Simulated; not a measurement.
Species: Bh+. Configuration: [Rn] 5f12 6d6 7s1 7p1 (not the ground configuration).

Method: Dirac Kohn-Sham, PBE, spin-unpolarised, spherical densities, point nucleus; open shells fill j = l - 1/2 first; computed with a radial shooting solver on a logarithmic mesh with Libxc functionals.

Energy parts (eV):
| part | energy |
|---|---|
| total | -1139675.71 |
| kinetic | 1575166.45 |
| electron-nucleus | -3107178.90 |
| Hartree | 409781.86 |
| exchange-correlation | -17445.11 |

Orbitals (lengths in bohr, moments of r in powers of bohr; <r^-3> diverges for s and p1/2; r(90%) holds 90 % of the orbital's charge):
| orbital | occ. | eigenvalue (eV) | <r^4> | <r> | <r^-3> | r(90%) |
|---|---|---|---|---|---|---|
| 1s1/2 | 2 | -170190.5 | 8.184e-08 | 0.01063 | - | 0.0201 |
| 2s1/2 | 2 | -33843.65 | 0.00001017 | 0.04373 | - | 0.0703 |
| 2p1/2 | 2 | -32742.08 | 5.511e-06 | 0.03450 | - | 0.0599 |
| 2p3/2 | 4 | -24321.91 | 0.00001446 | 0.04706 | 62070 | 0.0767 |
| 3s1/2 | 2 | -8958.260 | 0.0003646 | 0.1153 | - | 0.171 |
| 3p1/2 | 2 | -8467.549 | 0.0003008 | 0.1074 | - | 0.164 |
| 3p3/2 | 4 | -6452.071 | 0.0006036 | 0.1297 | 16500 | 0.195 |
| 3d3/2 | 4 | -5743.070 | 0.0003671 | 0.1109 | 2978 | 0.173 |
| 3d5/2 | 6 | -5380.995 | 0.0004404 | 0.1171 | 2062 | 0.181 |
| 4s1/2 | 2 | -2503.770 | 0.006940 | 0.2480 | - | 0.356 |
| 4p1/2 | 2 | -2275.414 | 0.006826 | 0.2444 | - | 0.355 |
| 4p3/2 | 4 | -1711.788 | 0.01250 | 0.2860 | 4726 | 0.412 |
| 4d3/2 | 4 | -1371.997 | 0.01207 | 0.2780 | 827.1 | 0.411 |
| 4d5/2 | 6 | -1277.146 | 0.01403 | 0.2894 | 553.4 | 0.426 |
| 4f5/2 | 6 | -830.1608 | 0.01202 | 0.2695 | 148.0 | 0.412 |
| 4f7/2 | 8 | -802.8106 | 0.01289 | 0.2748 | 135.3 | 0.419 |
| 5s1/2 | 2 | -632.6137 | 0.1049 | 0.4954 | - | 0.698 |
| 5p1/2 | 2 | -535.0706 | 0.1178 | 0.5070 | - | 0.719 |
| 5p3/2 | 4 | -379.4985 | 0.2157 | 0.5902 | 1298 | 0.836 |
| 5d3/2 | 4 | -241.5430 | 0.2999 | 0.6310 | 201.9 | 0.911 |
| 5d5/2 | 6 | -218.9130 | 0.3525 | 0.6569 | 132.4 | 0.948 |
| 6s1/2 | 2 | -115.9871 | 2.001 | 1.034 | - | 1.46 |
| 6p1/2 | 2 | -83.1468 | 2.838 | 1.118 | - | 1.59 |
| 5f5/2 | 6 | -59.6275 | 0.9569 | 0.7967 | 24.37 | 1.21 |
| 5f7/2 | 6 | -55.2920 | 1.061 | 0.8157 | 21.83 | 1.24 |
| 6p3/2 | 4 | -53.0018 | 6.197 | 1.353 | 235.0 | 1.94 |
| 6d3/2 | 4 | -17.3064 | 25.13 | 1.829 | 21.37 | 2.75 |
| 7s1/2 | 1 | -16.4355 | 82.78 | 2.577 | - | 3.72 |
| 6d5/2 | 2 | -15.0145 | 33.42 | 1.955 | 13.01 | 2.95 |
| 7p1/2 | 1 | -9.9592 | 193.7 | 3.141 | - | 4.61 |
| 7p3/2 | 0 | -7.1110 | 460.0 | 3.915 | 21.42 | 5.74 |

The highest occupied level is 7p1/2 at -9.959 eV. Summed over all electrons, <r^2> = 75.95 bohr^2, which gives a Langevin (diamagnetic) susceptibility term of -60.2 x 10^-6 cm^3/mol.

Timing: the calculation behind this took 0.33 s (wall time) on one thread (processor not recorded).
